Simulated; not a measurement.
C₇H₇, charge +1, singlet, at a GFN2-xTB geometry (a state made from the parent by changing its charge); B3LYP/6-31G.

Starting point, a job that works:

The program was given this input:
Input:
```yaml
crystal:
  periodic: [false, false, false]
  atoms:
    - {symbol: C, position_ang: [2.45724885, 0.07247037, 0.29911185]}
    - {symbol: C, position_ang: [0.99650364, -0.02105102, 0.11433441]}
    - {symbol: C, position_ang: [0.16754823, -1.04043041, -0.05353149]}
    - {symbol: C, position_ang: [-1.11023011, -1.33331955, -0.22560119]}
    - {symbol: C, position_ang: [-1.88058950, -0.15144632, -0.23411092]}
    - {symbol: C, position_ang: [-1.23284951, 1.05981521, -0.07258126]}
    - {symbol: C, position_ang: [0.13044809, 1.12322324, 0.09256531]}
    - {symbol: H, position_ang: [2.73765242, -0.38849595, 1.24711163]}
    - {symbol: H, position_ang: [2.96828971, -0.46859874, -0.49690543]}
    - {symbol: H, position_ang: [2.79229410, 1.10532260, 0.29963118]}
    - {symbol: H, position_ang: [-1.55625303, -2.30561255, -0.34638888]}
    - {symbol: H, position_ang: [-2.94793155, -0.24089871, -0.36705030]}
    - {symbol: H, position_ang: [-1.80766655, 1.97601840, -0.07662313]}
    - {symbol: H, position_ang: [0.64513671, 2.06669590, 0.21910488]}
basis:
  gaussian:
    orbitals: 6-31G
hamiltonian:
  xc: b3lyp
total_charge: 1
```

It converges to -270.52160 Eh.

Edit:
```diff
 total_charge: 1
+magnetization: {spin_polarized: true, initial_magnetization: 1}
```

What does the program do after this edit?

initial_magnetization was given the multiplicity, not the unpaired electrons. The program stops before any SCF cycle: `Error: a molecule whose nuclei and cores have a total charge of 49 cannot have a net charge of 1 together with 1 unpaired electrons`.

Edit:
Input:
```diff
   atoms:
-    - {symbol: C, position_ang: [2.45724885, 0.07247037, 0.29911185]}
-    - {symbol: C, position_ang: [0.99650364, -0.02105102, 0.11433441]}
-    - {symbol: C, position_ang: [0.16754823, -1.04043041, -0.05353149]}
-    - {symbol: C, position_ang: [-1.11023011, -1.33331955, -0.22560119]}
-    - {symbol: C, position_ang: [-1.88058950, -0.15144632, -0.23411092]}
-    - {symbol: C, position_ang: [-1.23284951, 1.05981521, -0.07258126]}
-    - {symbol: C, position_ang: [0.13044809, 1.12322324, 0.09256531]}
-    - {symbol: H, position_ang: [2.73765242, -0.38849595, 1.24711163]}
-    - {symbol: H, position_ang: [2.96828971, -0.46859874, -0.49690543]}
-    - {symbol: H, position_ang: [2.79229410, 1.10532260, 0.29963118]}
-    - {symbol: H, position_ang: [-1.55625303, -2.30561255, -0.34638888]}
-    - {symbol: H, position_ang: [-2.94793155, -0.24089871, -0.36705030]}
-    - {symbol: H, position_ang: [-1.80766655, 1.97601840, -0.07662313]}
-    - {symbol: H, position_ang: [0.64513671, 2.06669590, 0.21910488]}
+    - {symbol: C, position_ang: [4.64352735, 0.13694915, 0.56523948]}
+    - {symbol: C, position_ang: [1.88311896, -0.03978066, 0.21606072]}
+    - {symbol: C, position_ang: [0.31662027, -1.96612853, -0.10115986]}
+    - {symbol: C, position_ang: [-2.09803084, -2.51960879, -0.42632446]}
+    - {symbol: C, position_ang: [-3.55379911, -0.28619207, -0.44240552]}
+    - {symbol: C, position_ang: [-2.32974793, 2.00276049, -0.13715870]}
+    - {symbol: C, position_ang: [0.24651116, 2.12258430, 0.17492308]}
+    - {symbol: H, position_ang: [5.17341330, -0.73415095, 2.35669943]}
+    - {symbol: H, position_ang: [5.60925461, -0.88552328, -0.93901517]}
+    - {symbol: H, position_ang: [5.27667111, 2.08875699, 0.56622087]}
+    - {symbol: H, position_ang: [-2.94089201, -4.35697627, -0.65458012]}
+    - {symbol: H, position_ang: [-5.57078326, -0.45523259, -0.69362454]}
+    - {symbol: H, position_ang: [-3.41599470, 3.73413359, -0.14479673]}
+    - {symbol: H, position_ang: [1.21913169, 3.90548923, 0.41404822]}
 basis:
```

Predict the outcome of the edited job.

Coordinates in bohr were typed under position_ang. The run ends without an error, but with the wrong result: -268.33576 Eh against -270.52160 Eh for the correct input (2.19 Eh).

Edit:
Input:
```diff
   gaussian:
-    orbitals: 6-31G
+  orbitals: 6-31G
 hamiltonian:
```

Predict the outcome of the edited job.

The block under gaussian lost its indent. The program stops before any SCF cycle: `Error: YAML parse error: error: line 19 column 11: 'gaussian:' is empty; name the basis at 'orbitals', or remove the key`.

Edit:
```diff
 crystal:
-  periodic: [false, false, false]
+  periodic: [true, true, true]
   atoms:
```

What happens when this is run?

periodic was left true beside a Gaussian basis. The program stops before any SCF cycle: `Error: YAML parse error: error: line 2 column 3: crystal: missing field 'lattice' (a structure is typed as 'lattice' and 'atoms', a molecule's as 'atoms' in Å alone, or read from a run's directory, 'checkpoint')`.

Edit:
```diff
   atoms:
-    - {symbol: C, position_ang: [2.45724885, 0.07247037, 0.29911185]}
+    - {symbol: C, position: [2.45724885, 0.07247037, 0.29911185]}
```

What happens when this is run?

position was typed without its unit. The program stops before any SCF cycle: `Error: invalid value for 'crystal.atoms': an atom of a molecule in open space has symbol and position_ang alone`.
